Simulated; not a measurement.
System: CH$_{4}$BO$_{2}$, charge 0, multiplicity 2. It need not be the lowest isomer of its formula. 
Structure (B3LYP-D3(BJ)/def2-TZVP minimum search):
```xyz
8

B      0.8492     0.4110     0.2236
O      1.1812     0.2729    -1.0605
O     -0.3079     0.0478     0.8223
C     -1.3501    -0.5644     0.0532
H      1.7352     0.9283     0.8630
H     -1.0044    -1.5003    -0.3893
H     -2.1738    -0.7675     0.7337
H     -1.6893     0.1052    -0.7391
```
Charge 0, spin multiplicity 2.

Quantity: atomisation energy (electronic, to ground-state atoms); the coupled-cluster value holds the core correlation from cc-pwCVTZ, in kJ/mol. Cores are frozen in the correlated levels unless marked. Open shells are spin-unrestricted. Spin-orbit coupling is left out. No relativistic terms. CBS(X,Y): correlation extrapolated as X^-3; Hartree-Fock from the larger set (for Q and 5 zeta extrapolated as (X+1)exp(-9√X)).

Level to compare with: CCSD(T)/CBS(cc-pVQZ,cc-pV5Z) plus the core term, 3128.0 kJ/mol. It is a level with limits of its own, and the differences hold the functionals' basis error too.

Rank these functionals by how close they come to CCSD(T)/CBS(cc-pVQZ,cc-pV5Z), closest first: PBE/def2-TZVPD; SVWN5/def2-TZVPD; CAM-B3LYP/def2-TZVPD.

CAM-B3LYP/def2-TZVPD (range-separated hybrid, 3154.8 kJ/mol, difference 26.8), PBE/def2-TZVPD (GGA, 3211.8 kJ/mol, difference 83.8), SVWN5/def2-TZVPD (LDA, 3626.4 kJ/mol, difference 498.4)
